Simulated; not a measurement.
Relaxation of F₂H₅NSi (9 atoms, charge 0, multiplicity 1), to a largest force component of 0.03 eV/Å in at most 50 steps.

These are results of RHF/def2-SVP, not measurements.

```xyz
9
Properties=species:S:1:pos:R:3:forces:R:3
Si -0.514 -0.163 -0.280 -1.40 -0.28 0.76
H 0.081 0.861 2.112 1.14 1.10 -0.05
H 0.695 -0.840 0.168 -0.02 0.02 -0.01
F -0.189 1.392 -0.452 0.00 -0.01 0.00
F -0.867 -0.741 -1.729 0.00 -0.02 -0.01
N -1.941 -0.379 0.732 1.09 0.07 -1.25
H -2.687 -0.921 0.336 -0.01 0.00 0.01
H -2.306 0.408 1.234 0.01 0.00 -0.01
H -0.427 0.384 2.248 -0.80 -0.88 0.56
```

**Question.** Where does it end, and by what steps?

**Answer.** The run ended unconverged. The force dipped under the threshold on the way, but the program's further checks kept it going. After 49 steps the energy has fallen by 0.358 eV; H9 moved furthest, 2.21 Å.

```tsv
step	energy less start (eV)	largest force component (eV/Å)	accepted
0	0.0000	1.402	yes
2	-0.2507	0.547	yes
4	-0.3012	0.621	yes
6	-0.3113	0.140	yes
8	-0.3159	0.131	yes
10	-0.3165	0.138	yes
12	-0.3204	0.056	yes
14	-0.3225	0.042	yes
16	-0.3273	0.206	yes
18	-0.3209	0.419	no
20	-0.3397	0.058	yes
22	-0.3468	0.092	yes
24	-0.3436	0.558	no
26	-0.3498	0.181	yes
28	-0.3520	0.051	yes
30	-0.3528	0.261	no
32	-0.3538	0.152	yes
34	-0.3548	0.054	yes
36	-0.3559	0.055	yes
38	-0.3565	0.137	yes
40	-0.3569	0.050	no
42	-0.3572	0.011	yes
44	-0.3575	0.043	yes
46	-0.3578	0.045	yes
48	-0.3581	0.054	yes
49	-0.3582	0.051	yes
```

```xyz
9
Properties=species:S:1:pos:R:3
Si -0.713 -0.501 -0.487
H 0.429 1.840 2.652
H 0.145 -1.676 -0.383
F 0.055 0.718 0.220
F -0.860 -0.025 -2.007
N -2.250 -0.792 0.142
H -3.032 -0.190 -0.023
H -2.412 -1.436 0.890
H 0.484 2.063 3.364
```

Run time: 72 s on 1 thread of Arm Neoverse V1 (shared host), peak memory 0.14 GiB.
